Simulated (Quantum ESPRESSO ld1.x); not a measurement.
Ac3+, 86 electrons, occupied as [Xe] 4f14 5d10 6s1 6p6 5f1 (not the ground configuration).

Calculated with ld1.x of Quantum ESPRESSO 7.5: scalar-relativistic Kohn-Sham, LDA (Slater exchange, Perdew-Zunger correlation), spin-polarised, spherical densities, point nucleus; open shells are filled with parallel spins first.

Energy parts (eV):
| part | energy |
|---|---|
| total | -699007.0 |
| kinetic | 811981.0 |
| electron-nucleus | -1759490.4 |
| Hartree | 260236.9 |
| exchange-correlation | -11734.4 |

Orbitals (lengths in bohr, moments of r in powers of bohr):
orbital  occ.  eigenvalue (eV)      <r^2>
1s up       1          -107067  0.0002870
1s down     1          -107067  0.0002870
2s up       1         -19785.1   0.004308
2s down     1         -19785.0   0.004308
2p up       3         -16616.8   0.003793
2p down     3         -16616.8   0.003793
3s up       1         -4950.12    0.02762
3s down     1         -4950.03    0.02762
3p up       3         -4063.40    0.02928
3p down     3         -4063.30    0.02928
3d up       5         -3255.55    0.02432
3d down     5         -3255.46    0.02432
4s up       1         -1245.90     0.1288
4s down     1         -1245.80     0.1288
4p up       3         -955.963     0.1494
4p down     3         -955.858     0.1494
4d up       5         -651.368     0.1641
4d down     5         -651.254     0.1641
4f up       7         -323.404     0.1688
4f down     7         -323.270     0.1688
5s up       1         -285.174     0.5694
5s down     1         -284.816     0.5686
5p up       3         -197.453     0.7277
5p down     3         -196.976     0.7258
5d up       5         -102.644      1.053
5d down     5         -101.934      1.048
6s up       1         -63.3818      2.794
6s down     0         -62.1888      2.810
6p up       3         -42.2465      4.093
6p down     3         -41.2444      4.156
5f up       1         -21.9110      3.416
6d up       0         -21.5910      8.113
6d down     0         -21.0627      8.349
5f down     0         -20.9404      3.529
7s up       0         -20.8241      12.91
7s down     0         -20.5391      13.12

The highest occupied level is 5f up at -21.911 eV. The configuration is held as typed, so some empty levels lie below it. The density falls to 0.001 e/bohr^3 at r = 3.74 bohr. Spin moment in Bohr magnetons: 2.

Run on one thread of a shared host, so times are rough (Intel(R) Xeon(R) Processor @ 2.60GHz): 0.99 s of CPU time, 1 s wall, 27 iterations on 2137 mesh points.
